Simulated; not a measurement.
Spin states of [H3Si2]+, started from a rough xTB geometry. Each multiplicity (1, 3) was relaxed separately, from its own r2SCANh/def2-TZVP geometry; that of the singlet:

```xyz
5

Si     1.5971    -0.5272     0.9309
Si    -0.4801     0.0154     0.1753
H      1.0472     0.0390    -0.6058
H     -0.9094     1.4295     0.1254
H     -1.2549    -0.9565    -0.6256
```

Charge 1. Energies are electronic, without zero-point terms. Only these multiplicities were tried. The multiplicity alone is fixed; the spatial state is the one that the search reached.

Q: Which multiplicity is lowest with frozen-core CCSD(T)/def2-TZVP (restricted for the singlet, unrestricted otherwise), and by how much?

A: Singlet < triplet. The singlet lies lowest; the triplet follows 15.6 kcal/mol above it.

```tsv
state	ΔE (kcal/mol)	<S²> of the reference	point group	bonding	Hessian
singlet	0.0	0.00	Cs	one H bridges Si–Si (bonds: 4 H–Si, 1 Si–Si)	minimum
triplet	15.6	2.01	Cs	unbridged HSi–SiH2 (bonds: 3 H–Si, 1 Si–Si)	minimum
```

- singlet: Bonds (Å): Si1–Si2 2.284, Si1–H3 1.739, Si2–H3 1.710, Si2–H4 1.476, Si2–H5 1.476; angles (°): Si2–Si1–H3 48.0, Si1–Si2–H3 49.1, Si1–Si2–H4 120.0, Si1–Si2–H5 120.0, H3–Si2–H4 103.6, H3–Si2–H5 103.6, H4–Si2–H5 118.1, Si1–H3–Si2 82.9.
- triplet: Bond lengths (Å): Si1–Si2 2.251, Si1–H3 1.483, Si2–H4 1.473, Si2–H5 1.469; angles (°): Si2–Si1–H3 120.6, Si1–Si2–H4 121.9, Si1–Si2–H5 118.6, H4–Si2–H5 119.6.

singlet: The log notes that the restricted HF determinant, a minimum among restricted ones, is lowered by spin polarisation, as is common in HF with low-lying triplets, stretched bonds or diradicals.
